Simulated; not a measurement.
Cu(C2H4)F (C₂H₄CuF). Charge 0, multiplicity 1. Geometry B3LYP-D4/def2-SVP; atoms count from 1.

```xyz
8

Cu   -0.587   -0.181    1.124
C    -0.306    0.000   -0.897
C     0.890    0.181   -0.242
H    -0.579   -0.972   -1.322
H    -0.918    0.854   -1.206
H     1.265    1.183   -0.009
H     1.604   -0.641   -0.126
F    -1.369   -0.424    2.678
```

(1) Estimate the Mulliken populations from the PBE0/def2-TZVP orbitals of the program.

(2) And the Mayer bond orders between heavy atoms (over 0.3)?

Results:

(1) 
```
atom  charge (e)  d electrons
 Cu1        0.38         9.76
  C2       -0.24            –
  C3       -0.24            –
  H4        0.16            –
  H5        0.16            –
  H6        0.16            –
  H7        0.16            –
  F8       -0.54            –
```
Mulliken values depend strongly on the basis.

(2) Cu1–C2 0.52 (2.05 Å); Cu1–C3 0.52 (2.04 Å); Cu1–F8 0.79 (1.76 Å); C2–C3 1.48 (1.38 Å).
